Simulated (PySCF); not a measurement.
# Cn¹⁰⁸⁺ (copernicium, charge +108): Hartree-Fock from Schrödinger to Dirac-Coulomb-Breit

Occupied: 1s1/2, 2s1/2. Hartree-Fock calculated with PySCF 2.14 in an uncontracted even-tempered set (17 s from 44 bohr⁻², ratio 2.3; 16 p from 52 bohr⁻², ratio 2.3), Gaussian nucleus throughout. NR is non-relativistic, sf-X2C the spin-free one-electron X2C Hamiltonian, X2C adds the bare one-electron spin-orbit term, X2C-SNSO screens it by Boettger's factors, DC is four-component Dirac-Coulomb, and the Gaunt and Breit terms are added at first order (total energies over the DC spinors, levels after relaxing the spinors in that mean field). QED terms are absent. Levels marked empty are virtual spinors of this ion.

```csv
level (eV),NR,sf-X2C,X2C,X2C-SNSO
1s1/2,-167536.8,-209817.6,-209817.6,-209817.6
2s1/2,-41004.7,-54413.2,-54413.2,-54413.2
2p1/2 (empty),-40364.6,-44436.7,-53661.3,-53395.7
2p3/2 (empty),-40364.6,-44436.7,-41889.2,-41928.7
3s1/2 (empty),-17890.7,-22325.6,-22325.6,-22325.6
```

Problem. Where do the four-component calculations put these levels?

Solution. 1s1/2: DC -210314.2, DC+Gaunt -209569.0, DC+Breit -209579.6; 2s1/2: DC -54495.8, DC+Gaunt -54391.1, DC+Breit -54402.0; 2p1/2 (empty): DC -53532.3, DC+Gaunt -53349.6, DC+Breit -53366.7; 2p3/2 (empty): DC -41942.8, DC+Gaunt -41868.6, DC+Breit -41887.3; 3s1/2 (empty): DC -22347.8, DC+Gaunt -22320.1, DC+Breit -22324.5 (eV).

```csv
Hamiltonian,E (hartree),E − E(DC) (hartree),CPU seconds
NR,-15501.8243,4217.4366,0.45
sf-X2C,-19697.7137,21.5472,0.28
X2C,-19697.7137,21.5472,0.28
X2C-SNSO,-19697.7137,21.5472,0.28
DC,-19719.2609,0.0000,5.1
DC+Gaunt,-19687.7221,31.5388,8.7
DC+Breit,-19688.5309,30.7300,66
```

Weight of the small component: 1s1/2 0.207, 2s1/2 0.0534, 2p1/2 0.0535, 2p3/2 0.0417, 3s1/2 0.0218.

The whole ladder took 83 s of wall time on 1 thread of Neoverse-V1 (shared host), launched as `OMP_NUM_THREADS=1 python relrun3.py TASK.json OUT` (a driver that calls PySCF for each Hamiltonian).
